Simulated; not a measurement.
Se I, 34 electrons, occupied as [Ar] 3d10 4s2 4p4. Method: Dirac Kohn-Sham, PBEsol, spin-unpolarised, spherical densities, point nucleus; open shells fill j = l - 1/2 first; computed with a radial shooting solver on a logarithmic mesh with Libxc functionals.

Normalised radial functions P(r) = r R(r) (large component), r in bohr:

r,3p3/2,4p1/2,4p3/2
0.003838,0.0063,0.0024,0.0016
0.005038,0.0106,0.0037,0.0027
0.006666,0.0180,0.0059,0.0046
0.00875,0.0299,0.0094,0.0076
0.01149,0.0489,0.0148,0.0125
0.01508,0.0790,0.0231,0.0201
0.01979,0.1251,0.0357,0.0318
0.02597,0.1932,0.0539,0.0492
0.03409,0.2886,0.0791,0.0734
0.04475,0.4125,0.1112,0.1048
0.05874,0.5555,0.1473,0.1408
0.0771,0.6885,0.1792,0.1737
0.1012,0.7560,0.1918,0.1890
0.1339,0.6745,0.1628,0.1647
0.1758,0.3759,0.0762,0.0837
0.2307,-0.1428,-0.0646,-0.0527
0.3028,-0.7624,-0.2189,-0.2064
0.3975,-1.2536,-0.3108,-0.3040
0.5217,-1.4030,-0.2660,-0.2700
0.6848,-1.1779,-0.0651,-0.0813
0.8988,-0.7511,0.2331,0.2091
1.18,-0.3556,0.5200,0.4964
1.549,-0.1193,0.6923,0.6771
2.049,-0.0249,0.6949,0.6924
2.689,-0.0031,0.5540,0.5619
3.53,-0.0002,0.3534,0.3656
4.634,0.0000,0.1774,0.1879
6.082,0.0000,0.0679,0.0741
7.983,0.0000,0.0183,0.0207

3p3/2: eigenvalue -150.70 eV, 1 radial node at r = 0.216 bohr, <r> = 0.593 bohr, 90 % of the charge inside 0.908 bohr. 4p1/2: eigenvalue -6.721 eV, 2 radial nodes at r = 0.206, 0.730 bohr, <r> = 2.27 bohr, 90 % of the charge inside 3.52 bohr. 4p3/2: eigenvalue -6.344 eV, 2 radial nodes at r = 0.210, 0.743 bohr, <r> = 2.32 bohr, 90 % of the charge inside 3.61 bohr.

Time and hardware: the calculation behind this took 0.15 s on one thread of Arm Neoverse N1. The host was shared with other jobs, which can slow a run.
